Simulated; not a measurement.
A set of 12 reactions (hydrogenolysis), with CCSD(T)/CBS values in kJ/mol:

| reaction | ΔE |
| --- | --- |
| `B/C=C(/B)CF` + H₂ → `B/C=C/CF` + BH₃ | 15.6 |
| `CO[Si](C)(N)Cl` + H₂ → `CO[SiH](N)Cl` + CH₄ | -11.6 |
| `[OH][GeH2][NH][SiH](O)Cl` + H₂ → `O[SiH2][NH][GeH2][OH]` + HCl | 101.5 |
| `C[O][SbH][CH](C)C` + H₂ → `C[CH](C)[SbH2]` + CH₃OH | -9.8 |
| `CC(Cl)CCl` + H₂ → `CCCCl` + HCl | -68.8 |
| `CC(F)C=N` + H₂ → `N=CCF` + CH₄ | -48.6 |
| `[GeH3][SiH2][SiH2][SiH2][GeH2][GeH3]` + H₂ → `[GeH3][SiH2][SiH2][SiH2][GeH3]` + GeH₄ | 22.5 |
| `ClC[SiH2]Br` + H₂ → `[SiH3]Br` + `CCl` | -24.9 |
| `OBC(F)Cl` + H₂ → `OBCF` + HCl | -64.9 |
| `N#CC(N)O[SiH3]` + H₂ → `NCO[SiH3]` + `C#N` | -54.9 |
| `FCO[SiH2][SiH3]` + H₂ → `CO[SiH2][SiH3]` + H–F | -72.9 |
| `C#CNCN` + H₂ → `C#CNC` + NH₃ | -77.3 |

Gas-phase electronic energies from the program, PBE0-D4/def2-TZVP geometries. CCSD(T)/CBS adds triple-zeta CCSD(T) − MP2 to the extrapolated MP2 energy (def2 sets, frozen cores). This one scheme is used for every species. Double bonds are as drawn, so ΔE can hold a change between cis and trans. Functionals use def2-TZVPP. Elements past krypton have def2 core potentials. For Br, Ge, Sb outer-core shells are correlated without core-valence functions, which leaves a few kJ/mol of doubt a bond. Scalar relativity is left out up to krypton. One conformer a species, not always the lowest. Close contacts that the SMILES don't draw, and that count in the energies: F···B 1.81 Å in `B/C=C(/B)CF`.

Q: Give the mean, mean absolute and largest difference (level minus CCSD(T)/CBS, kJ/mol) for: PBE-D4, PBE0-D4, ωB97X-V, B2PLYP, PBE, PBE0, HF/def2-TZVPP, MP2/def2-TZVPP, SCS-MP2/def2-TZVPP, CCSD(T)/def2-TZVPP, HF/def2-QZVPP, MP2/def2-QZVPP, MP2/CBS(def2), CCSD/CBS(def2). (Best estimate.)

A: The calculation gave: 
```json
{"level": "PBE-D4", "mean": "6.2", "mean absolute": "6.3", "largest": "18.2"}
{"level": "PBE0-D4", "mean": "0.6", "mean absolute": "3.6", "largest": "-10.8"}
{"level": "ωB97X-V", "mean": "-0.2", "mean absolute": "3.7", "largest": "14.1"}
{"level": "B2PLYP", "mean": "-5.0", "mean absolute": "6.0", "largest": "-11.9"}
{"level": "PBE", "mean": "-0.2", "mean absolute": "6.4", "largest": "12.2"}
{"level": "PBE0", "mean": "-5.1", "mean absolute": "6.3", "largest": "-17.5"}
{"level": "HF/def2-TZVPP", "mean": "-24.2", "mean absolute": "24.5", "largest": "-51.4"}
{"level": "MP2/def2-TZVPP", "mean": "2.8", "mean absolute": "2.9", "largest": "4.9"}
{"level": "SCS-MP2/def2-TZVPP", "mean": "-2.5", "mean absolute": "2.9", "largest": "-7.9"}
{"level": "CCSD(T)/def2-TZVPP", "mean": "-2.0", "mean absolute": "2.9", "largest": "-7.4"}
{"level": "HF/def2-QZVPP", "mean": "-24.3", "mean absolute": "24.6", "largest": "-51.6"}
{"level": "MP2/def2-QZVPP", "mean": "3.9", "mean absolute": "4.4", "largest": "7.4"}
{"level": "MP2/CBS(def2)", "mean": "4.8", "mean absolute": "5.6", "largest": "9.5"}
{"level": "CCSD/CBS(def2)", "mean": "-5.5", "mean absolute": "5.5", "largest": "-9.7"}
```

The largest T1 diagnostic in the set is 0.014, for `C#N` (customary mark 0.02).

CCSD(T)/CBS is a level of theory with its own doubt, and the functionals carry their triple-zeta basis error, so these figures describe this set and don't rank the functionals.

Wall times of runs on species here (2 to 20 atoms): PBE-D4/def2-TZVPP single point (34 runs), 0.1 to 7.5 s each on 2 to 4 threads, plus one NVIDIA H100 GPU for 6 of the runs; PBE0-D4/def2-TZVPP single point (34 runs), 0.05 to 6.5 s each on 2 to 4 threads, plus one NVIDIA H100 GPU for 6 of the runs; wB97X-V/def2-TZVPP single point (34 runs), 0.15 to 13 s each on 2 to 4 threads, plus one NVIDIA H100 GPU for 6 of the runs; MP2/def2-QZVPP single point (23 runs), 4.2 to 37 s each on 2 to 4 threads, plus one NVIDIA H100 GPU for 6 of the runs; CCSD(T)/def2-TZVPP single point (34 runs), 0.1 s to 7.6 min each on 2 to 4 threads, plus one NVIDIA H100 GPU for 6 of the runs; PBE0-D4/def2-TZVP vibrational analysis (22 runs), 0.15 s to 3.3 min each on 2 to 4 threads. They ran on various AMD EPYC, Arm Neoverse and Intel Xeon processors (where recorded). Some hosts and some GPUs were shared with other jobs. The program was a development build.
